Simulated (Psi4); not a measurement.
Input for Psi4:
```
memory 2 GB

molecule mol {
1 1
C    -1.030430   -0.204726   -0.021120
O    -0.733129   -1.296800   -0.248742
O     0.040622    0.835398    0.073481
H    -1.987636    0.305599    0.104440
C     1.425502    0.376982    0.082886
H     2.054138    1.224220   -0.185970
H     1.702871   -0.019129    1.059730
H     1.598563   -1.029269   -1.274595
H    -0.121393    1.551254    0.724558
}

set {
  basis 6-31g*
  reference uhf
  stability_analysis follow
  scf_type pk
}

energy('scf')
print_variables()
```

Question: What does this run give for the number of basis functions, total energy, nuclear repulsion energy, <S^2>?

Answer: 
The number of basis functions is 70 and the total energy is -6202.0795 eV. The nuclear repulsion energy comes out as 126.7708 Eh and the <S^2> is 0.629. A pure singlet would have 0: one C–H bond of the methyl group is stretched here to 1.8 times its length, and the run ends on a broken-symmetry, spin-contaminated UHF state.
